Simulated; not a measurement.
Reactions of `N[SiH2]C(Cl)Cl`.

Program: an electronic-structure code. Geometries: PBE0-D4/def2-TZVP. ΔE: electronic, gas phase. CCSD(T)/CBS adds triple-zeta CCSD(T) − MP2 to the extrapolated MP2 energy (def2 sets, frozen cores). This one scheme is used for every species. DFT in def2-TZVPP. def2 core potentials past Kr. For Br, Ge, In outer-core shells are correlated without core-valence functions, which leaves a few kJ/mol of doubt a bond. Scalar relativity is left out up to krypton. Each species was taken in one conformer, which may not be the lowest. Close contacts that the SMILES don't draw, and that count in the energies: In···N 2.39 Å in `N[SiH2][NH][InH2]`.

```tsv
reaction	CCSD(T)/CBS(def2) (kJ/mol)
`N[SiH2]C(Cl)Cl` + `[F][AlH][F]` → `[SiH3]C(Cl)Cl` + `[NH2][Al]([F])[F]`	-32
`N[SiH2]C(Cl)Cl` + H–F → `FC(Cl)Cl` + `N[SiH3]`	?
`N[SiH2]C(Cl)Cl` + H₂S → `N[SiH2]S` + `ClCCl`	-59
`N[SiH2]C(Cl)Cl` + CH₃OH → `CO[SiH2]N` + `ClCCl`	?
`N[SiH2]C(Cl)Cl` + `N=C(F)S` → `N=C(F)S[SiH2]N` + `ClCCl`	-64
`N[SiH2]C(Cl)Cl` + `[NH2][InH2]` → `N[SiH2][NH][InH2]` + `ClCCl`	?
`N[SiH2]C(Cl)Cl` + `[OH][GeH3]` → `N[SiH2][O][GeH3]` + `ClCCl`	-119
`N[SiH2]C(Cl)Cl` + `CCO[SiH2]C` → `C[SiH2]O[SiH2]N` + `CCC(Cl)Cl`	-188
`N[SiH2]C(Cl)Cl` + `C[Si]Br` → `C[SiH2]C(Cl)Cl` + `N[Si]Br`	-69
`N[SiH2]C(Cl)Cl` + acetylene → `C#C[SiH2]N` + `ClCCl`	-37
```

Fill in the missing values. (An estimate is asked.)

The program gave: `N[SiH2]C(Cl)Cl` + H–F → `FC(Cl)Cl` + `N[SiH3]`: +90.8 kJ/mol; `N[SiH2]C(Cl)Cl` + CH₃OH → `CO[SiH2]N` + `ClCCl`: -105.6 kJ/mol; `N[SiH2]C(Cl)Cl` + `[NH2][InH2]` → `N[SiH2][NH][InH2]` + `ClCCl`: -97.4 kJ/mol.

Largest T1 diagnostic: 0.016, for `[NH2][InH2]`.

Wall-clock times of runs on species here (2 to 15 atoms): PBE0-D4/def2-TZVPP single point (26 runs), 0.15 to 6.5 s each on 2 to 4 threads, plus one NVIDIA H100 GPU for one of the runs; PBE0-D4/def2-TZVP vibrational analysis (20 runs), 1.2 s to 6.3 min each on 2 to 4 threads. They ran on various AMD EPYC, Arm Neoverse and Intel Xeon processors (where recorded). Some hosts and some GPUs were shared, so the times are rough. The program was a development build.
